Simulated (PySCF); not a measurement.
Cards and structures have been mixed up. Pair them.

Structures:
1. `O=C(O)C1[SiH2]C[SiH2]1`
2. `Fc1cnn([SiH3])c1[SiH3]`
3. `CC[Si](N)(N)O`
4. `O[c-]12->[Hf+]345([Cl])([Cl])([Cl])<-[cH]([cH]->3[cH]->41)[cH]->52`

Card P (geometry GFN2-xTB):
* Rotational constants A, B, C: 2.791, 1.390, 1.161 GHz
* Static isotropic polarisability (B3LYP/def2-SVPD): 93.3 au
* Strongest line among the 8 lowest singlet transitions (TDDFT B3LYP/def2-SVPD): S5 at 6.94 eV (179 nm, f = 0.086)
* HOMO energy (B3LYP/def2-SVPD): -7.76 eV
* Lowest singlet excitation (TDDFT B3LYP/def2-SVPD): 5.82 eV (213 nm, f = 0.000)
* Lowest triplet excitation (Tamm–Dancoff) (TDA B3LYP/def2-SVPD): 5.42 eV

Card Q (geometry GFN2-xTB):
* Rotational constants A, B, C: 1.895, 1.277, 0.777 GHz
* Static isotropic polarisability (CAM-B3LYP/def2-SVPD): 98.1 au
* Lowest triplet excitation (Tamm–Dancoff) (TDA CAM-B3LYP/def2-SVPD): 4.26 eV
* Lowest singlet excitation (TDDFT CAM-B3LYP/def2-SVPD): 6.07 eV (204 nm, f = 0.187)
* Dipole moment (CAM-B3LYP/def2-SVPD): 2.12 D
* 13C chemical shifts (computed TMS as zero) by class (GIAO PBE0/pcSseg-1): 171.7 (1 C), 134.8 (1 C), 125.1 (1 C) ppm
* Isotropic shieldings of nuclei other than C and H, by class (GIAO PBE0/pcSseg-1): -109 (1 N), 46 (1 N), 347 (1 F), 392 (1 Si), 445 (1 Si) ppm

Card R (geometry GFN2-xTB):
- Rotational constants A, B, C: 3.509, 2.018, 1.948 GHz
- Static isotropic polarisability (wB97X-D/def2-SVPD): 68.8 au
- Lowest triplet excitation (Tamm–Dancoff) (TDA wB97X-D/def2-SVPD): 6.58 eV
- HOMO energy (wB97X-D/def2-SVPD): -9.24 eV
- Lowest singlet excitation (TDDFT wB97X-D/def2-SVPD): 6.75 eV (184 nm, f = 0.035)

Card S (geometry PBE0-D3(BJ)/def2-SVP):
* Rotational constants A, B, C: 0.787, 0.606, 0.589 GHz
* Static isotropic polarisability (B3LYP/def2-SVPD): 135.5 au
* Strongest line among the 10 lowest singlet transitions (TDDFT B3LYP/def2-SVPD): S4 at 4.87 eV (255 nm, f = 0.025)
* Dipole moment (B3LYP/def2-SVPD): 3.92 D
* Point group: C1
* Vertical ionisation energy (ΔSCF B3LYP/def2-SVPD): 9.09 eV

Each SMILES stands for a single optimised conformer of the isolated species (atoms past krypton carry core potentials, spin–orbit coupling is left out). Electronic properties by PySCF. NMR classes are plain means over equivalent atoms (diastereotopic ones count apart unless rotation or inversion swaps them), as if these changed places fast.

Which card belongs to which structure?

P = 1, Q = 2, R = 3, S = 4. What ties each card to its structure:
- 1 (card P), C3H8O2Si2, monoisotopic mass 132.0 u, 7 heavy atoms: an asymmetric top with C = 1.161 GHz; polarisability 93.3 au for 70 electrons.
- 2 (card Q), C3H7FN2Si2, monoisotopic mass 146.0 u, 8 heavy atoms: 3 C in 3 classes; the least shielded carbon (171.7 ppm) is an aromatic C–F carbon; an asymmetric top with C = 0.777 GHz; polarisability 98.1 au for 76 electrons; dipole 2.12 D.
- 3 (card R), C2H10N2OSi, monoisotopic mass 106.1 u, 6 heavy atoms: an asymmetric top with C = 1.948 GHz, the highest such constant on the cards; polarisability 68.8 au for 58 electrons.
- 4 (card S), C5H5Cl3HfO, monoisotopic mass 365.9 u, 10 heavy atoms: an asymmetric top with C = 0.589 GHz, the lowest such constant on the cards; polarisability 135.5 au for 166 electrons; dipole 3.92 D.

Wall-clock times: PBE0/pcSseg-1 NMR shielding (15 atoms), 53 s; TDDFT wB97X-D/def2-SVPD (16 atoms), 72 s; TDDFT CAM-B3LYP/def2-SVPD (15 atoms), 1.9 min; TDDFT B3LYP/def2-SVPD (2 runs, 15 atoms), 86 s to 7 min each; PBE0-D3(BJ)/def2-SVP geometry optimisation (15 atoms), 7.6 min. They ran on one thread of Arm Neoverse N1 or Arm Neoverse V1. The times give a sense of scale, and aren't a controlled comparison. The hosts were shared with other jobs.
